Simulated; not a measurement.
C6H18W2⁺, that is W2(Me)6 with one electron fewer. Total charge 1; doublet. Geometry r2SCAN-D4/def2-SVP, that of the neutral singlet; atoms count from 1.

Cartesian coordinates in Å:
```
W -0.070 1.032 -0.509
C 0.344 0.609 -2.533
C -2.053 1.636 -0.119
C 1.410 2.165 0.479
W 0.070 -1.032 0.509
C -1.898 -1.379 1.185
C 1.490 -0.728 2.038
C 0.706 -2.303 -1.050
H 0.469 1.555 -3.098
H -0.565 0.101 -2.917
H 1.196 -0.057 -2.752
H -2.068 1.911 0.956
H -2.854 0.891 -0.267
H -2.292 2.546 -0.706
H 1.462 2.092 1.579
H 1.323 3.232 0.189
H 2.377 1.784 0.087
H -1.919 -2.272 1.840
H -2.483 -1.613 0.271
H -2.419 -0.548 1.691
H 2.410 -0.176 1.780
H 1.766 -1.700 2.494
H 0.963 -0.128 2.810
H 0.210 -2.201 -2.030
H 1.778 -2.056 -1.207
H 0.647 -3.360 -0.721
```

In the def2 sets W takes a core potential; there is no spin–orbit coupling.

Question: Estimate the Mulliken populations from the PBE0/def2-TZVP orbitals of the program.

Answer: 
| atom | charge (e) | spin (α − β) | d electrons |
| --- | --- | --- | --- |
| W1 | 0.82 | 0.53 | 4.17 |
| C2 | -0.69 | -0.03 | – |
| C3 | -0.68 | -0.02 | – |
| C4 | -0.68 | -0.02 | – |
| W5 | 0.82 | 0.53 | 4.17 |
| C6 | -0.68 | -0.02 | – |
| C7 | -0.69 | -0.02 | – |
| C8 | -0.69 | -0.03 | – |
| H9 | 0.20 | 0.01 | – |
| H10 | 0.20 | 0.00 | – |
| H11 | 0.19 | 0.01 | – |
| H12 | 0.19 | 0.00 | – |
| H13 | 0.19 | 0.01 | – |
| H14 | 0.19 | 0.00 | – |
| H15 | 0.19 | 0.00 | – |
| H16 | 0.19 | 0.00 | – |
| H17 | 0.19 | 0.00 | – |
| H18 | 0.19 | 0.00 | – |
| H19 | 0.19 | 0.00 | – |
| H20 | 0.19 | 0.00 | – |
| H21 | 0.19 | 0.01 | – |
| H22 | 0.19 | 0.00 | – |
| H23 | 0.19 | 0.00 | – |
| H24 | 0.19 | 0.01 | – |
| H25 | 0.20 | 0.00 | – |
| H26 | 0.20 | 0.01 | – |
Mulliken values and Mayer orders depend strongly on the basis.

Question: Where does the spin sit?

Answer: Summed by element: W 1.05, C -0.13, H 0.08, of 1 unpaired in all. Largest on single atoms: W1 0.53, W5 0.53, C8 -0.03.

Question: And the Mayer bond orders between bonded heavy atoms (over 0.3)?

Answer: W1–C2 1.02 (2.11 Å); W1–C3 1.01 (2.11 Å); W1–C4 1.02 (2.11 Å); W1–W5 2.28 (2.31 Å); W5–C6 1.02 (2.11 Å); W5–C7 1.01 (2.11 Å); W5–C8 1.02 (2.11 Å).
